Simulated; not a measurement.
Ideal-gas functions of CH₄BrFSi (`C[SiH](F)Br`) at 800 K and 1 bar, from a frequency run at PBE0-D4/def2-TZVP.

Molar mass 143.03 g/mol, point group C1 (symmetry number 1), electronic degeneracy 1, moments of inertia 82.501, 253.108, 310.383 u Å². Harmonic wavenumbers (cm⁻¹, unscaled): 154, 172, 216, 272, 428, 673, 731, 770, 840, 883, 929, 1281, 1440, 1442, 2260, 3054, 3141, 3150.

Use S(trans) = R[1.5 ln M + 2.5 ln T − 1.1517]; rotational temperatures θ = 24.2544 K / I; S(rot) = R[ln(√π/σ · √(T³/θAθBθC)) + 1.5]; for each mode x = 1.438777 ν̃/T, S = R[x/(eˣ − 1) − ln(1 − e⁻ˣ)] and H = RT x/(eˣ − 1); 1 cm⁻¹ = 0.0119627 kJ/mol; R = 8.31446 J/(mol·K).

Q: By hand: the entropy, in J/(mol·K).

A: Translation 191.3. Rotation: θ = 0.294, 0.0958, 0.0781 K, giving 126.0. Vibration, mode by mode: 19.02, 18.10, 16.23, 14.34, 10.69, 7.22, 6.61, 6.24, 5.63, 5.29, 4.95, 3.00, 2.40, 2.39, 0.73, 0.22, 0.20, 0.19, in all 123.5. Electronic 0.0. Sum 440.8 J/(mol·K).

Q: By hand: H − E and G − E in kJ/mol, counted from the electronic energy.

A: Zero-point energy ½ × 21836 × 0.0119627 = 130.6; thermal vibration 49.7; translation, rotation and pV give 4 RT = 26.6. H − E = 206.9 kJ/mol, and G − E = 206.9 − 800 × 440.8/1000 = -145.7 kJ/mol.

Vibration gives 28 % of the entropy. The sum counts one conformer and one mirror image; others add a mixing term.

Wall times of runs on this molecule (8 atoms): PBE0-D4/def2-TZVP relaxation, 21 s; PBE0-D4/def2-TZVP vibrational analysis, 1.7 min. They ran on 4 threads of Intel Xeon Platinum 8259CL. The hosts were shared, so the times are rough. The program was a development build.
